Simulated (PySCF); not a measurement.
The aim was a calculation of CdSe, singlet, geometry from GFN2-xTB (such geometries of metal compounds can be far from the true shape) (all electrons, no relativity) with PySCF with M06L/3-21G.

PySCF was given this input:
```python
from pyscf import gto, scf, dft

mol = gto.M(
    atom='''
Cd   -0.000000   -0.000000   -0.959416
Se    0.000000    0.000000    1.354470
''',
    basis='6-311g**',
    charge=0,
    spin=0,
    verbose=5,
)

mf = dft.RKS(mol)
mf.xc = 'm06l'
mf.kernel()
```

It wrote (shortened):

```
Traceback (most recent call last):
  File "site-packages/pyscf/gto/basis/__init__.py", line 718, in load
  File "site-packages/pyscf/gto/basis/parse_nwchem.py", line 102, in load
pyscf.lib.exceptions.BasisNotFoundError: Basis set not found for Cd

During handling of the above exception, another exception occurred:

Traceback (most recent call last):
  File "site-packages/pyscf/gto/basis/__init__.py", line 737, in load
  File "site-packages/basis_set_exchange/api.py", line 246, in get_basis
KeyError: 'Element cd (Z=48) not found in basis 6-311g** version 0'

During handling of the above exception, another exception occurred:

Traceback (most recent call last):
  File "input.py", line 3, in <module>
  File "site-packages/pyscf/gto/mole.py", line 119, in M
  File "site-packages/pyscf/gto/mole.py", line 2563, in build
  File "site-packages/pyscf/gto/mole.py", line 458, in format_basis
  File "site-packages/pyscf/gto/mole.py", line 493, in converter
  File "site-packages/pyscf/gto/mole.py", line 486, in load
  File "site-packages/pyscf/gto/basis/__init__.py", line 740, in load
pyscf.lib.exceptions.BasisNotFoundError: Basis set not found for Cd in 6-311g**
```

Problem. Why isn't this the intended calculation, and what should change?

Solution. 6-311G** has no functions for one of the elements. The program stops before any SCF cycle: `pyscf.lib.exceptions.BasisNotFoundError: Basis set not found for Cd in 6-311g**`. Mend: use a set that covers all elements, such as 3-21G.
```diff
 ''',
-    basis='6-311g**',
+    basis='3-21g',
     charge=0,
```
The mended run converges to -7832.17067 Eh.
